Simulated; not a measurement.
All-electron atom: I3+ in [Kr] 4d10 5s1 5p2 5d1 (not the ground configuration). Method: Dirac Kohn-Sham, SOGGA, spin-unpolarised, spherical densities, finite nucleus; open shells fill j = l - 1/2 first; Fermi nuclear charge, rms radius 4.75 fm; computed with a radial shooting solver on a logarithmic mesh with Libxc functionals.

X-ray form factor f0, the Fourier transform of the density (f0(0) = 50):

| sin(theta)/lambda (1/angstrom) | f0 (electrons) |
|---|---|
| 0.05 | 49.301 |
| 0.1 | 47.437 |
| 0.15 | 44.912 |
| 0.2 | 42.172 |
| 0.25 | 39.463 |
| 0.3 | 36.883 |
| 0.4 | 32.186 |
| 0.5 | 28.149 |
| 0.6 | 24.825 |
| 0.8 | 20.181 |
| 1 | 17.290 |
| 1.25 | 14.566 |
| 1.5 | 12.114 |
| 2 | 8.244 |

The run behind this took 0.18 s of wall time on one thread (processor not recorded).
